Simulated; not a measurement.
Reactions of CH5B2ClO2 (`BC(O)OBCl`).

Isolated molecules relaxed with PBE0-D4/def2-TZVP; ΔE leaves out vibrations. CCSD(T)/CBS adds triple-zeta CCSD(T) − MP2 to the extrapolated MP2 energy (def2 sets, frozen cores). This one scheme is used for every species, atoms too. DFT in def2-TZVPP. B3LYP here is the variant with VWN-RPA as its local correlation; programs differ in this. No spin–orbit coupling; open shells (•) take unrestricted orbitals. Spin–orbit coupling would lower the free atoms: a little for B, C, Cl, O. Bonds to Ga, Se are less sure, by a few kJ/mol each and by 10 to 20 or more in all where they break to atoms, as the def2 sets lack core-valence functions. Scalar relativity is left out up to krypton. One conformer a species, not always the lowest. Close contacts that the SMILES don't draw, and that count in the energies: O···B 1.70 Å in `BC(O)OBCl`; O···B 1.66 Å in `BC(O)O`; B···O 1.72 Å in `BOC(B)O`; O···B 1.68 Å in `BCO`.

| reaction | r2SCAN-D4 (kJ/mol) | B3LYP-D4 (kJ/mol) | CCSD/CBS(def2) (kJ/mol) | CCSD(T)/CBS(def2) (kJ/mol) |
| --- | --- | --- | --- | --- |
| `BC(O)OBCl` + H₂O → `OBCl` + `BC(O)O` | -23 | -19 | -13 | -13 |
| `BC(O)OBCl` + H₂ → `BOC(B)O` + HCl | 93 | 82 | 79 | 84 |
| `BC(O)OBCl` + `[CH3][GaH][CH3]` → `[CH3][Ga]([CH3])[BH]Cl` + `BC(O)O` | 143 | 145 | 143 | 140 |
| `BC(O)OBCl` + acetic acid → `CC(=O)OBCl` + `BC(O)O` | 23 | 24 | 24 | 24 |
| `BC(O)OBCl` + H₂ → `BCO` + `OBCl` | -84 | -85 | -96 | -91 |
| `BC(O)OBCl` + H₂Se → `ClB[SeH]` + `BC(O)O` | 47 | 55 | 53 | 49 |
| `BC(O)OBCl` + `C[SeH]` → `C[Se]BCl` + `BC(O)O` | 40 | 49 | 48 | 43 |
| `BC(O)OBCl` → 2 B• + C• + Cl• + 5 H• + 2 O• | 4248 | 4202 | 4117 | 4191 |
| `BC(O)OBCl` + NH₃ → `NBCl` + `BC(O)O` | -13 | -11 | -7 | -8 |
| `BC(O)OBCl` + CH₃OH → `BC(O)OC` + `OBCl` | -41 | -37 | -33 | -35 |

Largest T1 diagnostic: 0.015, for `CC(=O)O`.

Wall times of runs on species here (2 to 12 atoms): PBE0-D4/def2-TZVPP single point (20 runs), 0.05 to 4.7 s each; r2SCAN-D4/def2-TZVPP single point (20 runs), 0.2 to 6.5 s each; PBE0-D4/def2-TZVP relaxation (20 runs), 0.15 s to 3.3 min each; PBE0-D4/def2-TZVP vibrational analysis (20 runs), 0.15 s to 3.9 min each. They ran on 2 to 4 threads of various AMD EPYC, Arm Neoverse and Intel Xeon processors (where recorded). Some hosts were shared, so the times are rough. The program was a development build.
